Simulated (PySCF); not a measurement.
CN, charge -1, singlet, geometry from GFN2-xTB (a state made from the parent by changing its charge); DF-CAMB3LYP/def2-TZVP (PySCF).

Input for PySCF:
```python
from pyscf import gto, scf, dft

mol = gto.Mole()
mol.atom = '''
    C    -0.000000   -0.000000   -0.646241
    N     0.000000    0.000000    0.553921
'''
mol.basis = 'def2-tzvp'
mol.charge = -1
mol.spin = 0
mol.verbose = 4
mol.build()

mf = dft.RKS(mol)
mf.xc = 'camb3lyp'
mf = mf.density_fit(auxbasis='def2-universal-jkfit')
mf.kernel()
```

It wrote (shortened):

```
PySCF version 2.14.0

[INPUT] verbose = 4
[INPUT] num. atoms = 2
[INPUT] num. electrons = 14
[INPUT] charge = -1
[INPUT] spin (= nelec alpha-beta = 2S) = 0
[INPUT] symmetry False subgroup None
[INPUT] Mole.unit = angstrom
[INPUT] Symbol           X                Y                Z      unit          X                Y                Z       unit  Magmom
[INPUT]  1 C      0.000000000000   0.000000000000  -0.646241000000 AA    0.000000000000   0.000000000000  -1.221218500465 Bohr   0.0
[INPUT]  2 N      0.000000000000   0.000000000000   0.553921000000 AA    0.000000000000   0.000000000000   1.046758984645 Bohr   0.0

nuclear repulsion = 18.5187023573818
number of shells = 22
number of NR pGTOs = 92
number of NR cGTOs = 62
basis = def2-tzvp
ecp = {}

******** <class 'pyscf.df.df_jk.DFRKS'> ********
method = DFRKS
initial guess = minao
damping factor = 0
level_shift factor = 0
DIIS = <class 'pyscf.scf.diis.CDIIS'>
diis_start_cycle = 1
diis_space = 8
diis_damp = 0
SCF conv_tol = 1e-09
SCF conv_tol_grad = None
SCF max_cycles = 50
direct_scf = False
XC library pyscf.dft.libxc version 7.1.2
    S. Lehtola, C. Steigemann, M. J. T. Oliveira, and M. A. L. Marques,  SoftwareX 7, 1–5 (2018)
XC functionals = camb3lyp
    T. Yanai, D. P. Tew, and N. C. Handy,  Chem. Phys. Lett. 393, 51 (2004)
radial grids:
    Treutler-Ahlrichs [JCP 102, 346 (1995); DOI:10.1063/1.469408] (M4) radial grids

becke partition: Becke, JCP 88, 2547 (1988); DOI:10.1063/1.454033
pruning grids: <function nwchem_prune>
grids dens level: 3
symmetrized grids: False
atomic radii adjust function: <function treutler_atomic_radii_adjust>
small_rho_cutoff = 0
Set gradient conv threshold to 3.16228e-05
Initial guess from minao.
tot grids = 28024
******** <class 'pyscf.df.df.DF'> ********
auxbasis = def2-universal-jkfit
Create RSH-DF object <pyscf.df.df.DF object> for omega=0.33
******** <class 'pyscf.df.df.DF'> ********
auxbasis = auxmol.basis = def2-universal-jkfit
init E= -92.7063863244485
  HOMO = -0.313244180336078  LUMO = 0.00145522078952237  gap/eV = 8.56341
cycle= 1 E= -92.7920210361185  delta_E= -0.0856  |g|= 0.424  |ddm|= 1.29
  HOMO = -0.00595825007982451  LUMO = 0.38988793498142  gap/eV = 10.77152
cycle= 2 E= -92.7601162327866  delta_E= 0.0319  |g|= 0.632  |ddm|= 0.963
  HOMO = -0.0702394363246389  LUMO = 0.350914755662311  gap/eV = 11.46019
cycle= 3 E= -92.8437912004549  delta_E= -0.0837  |g|= 0.101  |ddm|= 0.369
  HOMO = -0.0981567692582344  LUMO = 0.33538232157765  gap/eV = 11.79720
cycle= 4 E= -92.8461744150217  delta_E= -0.00238  |g|= 0.0208  |ddm|= 0.0954
  HOMO = -0.0999400995857467  LUMO = 0.334218747789454  gap/eV = 11.81406
cycle= 5 E= -92.8462722575897  delta_E= -9.78e-05  |g|= 0.00156  |ddm|= 0.0318
  HOMO = -0.0999724803616319  LUMO = 0.334052014128056  gap/eV = 11.81041
cycle= 6 E= -92.8462733306936  delta_E= -1.07e-06  |g|= 0.000315  |ddm|= 0.00653
  HOMO = -0.0999934193051142  LUMO = 0.334026245139046  gap/eV = 11.81028
cycle= 7 E= -92.8462733734952  delta_E= -4.28e-08  |g|= 4.37e-05  |ddm|= 0.00165
  HOMO = -0.0999799978477824  LUMO = 0.334034032005721  gap/eV = 11.81012
cycle= 8 E= -92.8462733746502  delta_E= -1.16e-09  |g|= 9.46e-06  |ddm|= 0.000405
  HOMO = -0.0999800696347275  LUMO = 0.334033719549703  gap/eV = 11.81012
cycle= 9 E= -92.8462733746753  delta_E= -2.51e-11  |g|= 5.28e-07  |ddm|= 5.7e-05
  HOMO = -0.0999803058884029  LUMO = 0.334033523392507  gap/eV = 11.81012
Extra cycle  E= -92.8462733746755  delta_E= -1.56e-13  |g|= 2.34e-07  |ddm|= 4.85e-06
converged SCF energy = -92.8462733746755
```
